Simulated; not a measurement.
Values are calculated unless marked as measured or tabulated.
Ionisation of neutral neptunium, [Rn] 5f4 6d1 7s2, to Np+, [Rn] 5f4 6d1 7s1, under several functionals. Scalar-relativistic Kohn-Sham, spin-unpolarised, spherical densities, point nucleus; a radial shooting solver on a logarithmic mesh with Libxc functionals.

functional,E(Np) (hartree),Exc (hartree),IE (eV),-e(HOMO) (eV),<r> HOMO (bohr),IE error (eV)
BP86,-28770.1691,-483.9749,6.995,2.393,3.239,+0.730
B86b exchange with PBE correlation,-28769.1035,-482.9208,6.842,2.278,3.248,+0.576
"LDA (Slater exchange, VWN5 correlation)",-28753.0888,-467.0617,7.040,2.415,3.228,+0.775
exchange-only LDA,-28743.1686,-457.0451,6.153,1.492,3.365,-0.113
"LDA (Slater exchange, Perdew-Zunger correlation)",-28753.0643,-467.0367,7.048,2.420,3.229,+0.783
RPBE,-28768.0758,-481.9113,6.717,2.216,3.264,+0.451
SOGGA,-28759.6129,-473.4965,6.748,2.206,3.242,+0.482
PBE,-28767.3260,-481.1566,6.817,2.263,3.251,+0.551
PBEsol,-28760.3521,-474.2394,6.856,2.287,3.237,+0.590
exchange-only PBE,-28761.5463,-475.3002,6.205,1.575,3.410,-0.060

NIST Atomic Spectra Database: 6.266 eV (measured). Closest: exchange-only PBE. The Delta-SCF values span 0.90 eV, the total energies 27.00 hartree. The highest occupied level is 6d. Spin polarisation and multiplet splitting are left out, so open shells lie too high by an amount that depends on their filling. Spin-orbit splitting is averaged out at the scalar-relativistic level.

Beside tabulated values, note that spin-unpolarised runs miss the spin-polarisation part of the exchange energy of open shells, and scalar-relativistic runs lack spin-orbit coupling.

Time and hardware: 20 timed runs behind this needed 0.26 to 0.29 s of wall time each (median 0.27 s), on one thread (processor not recorded).
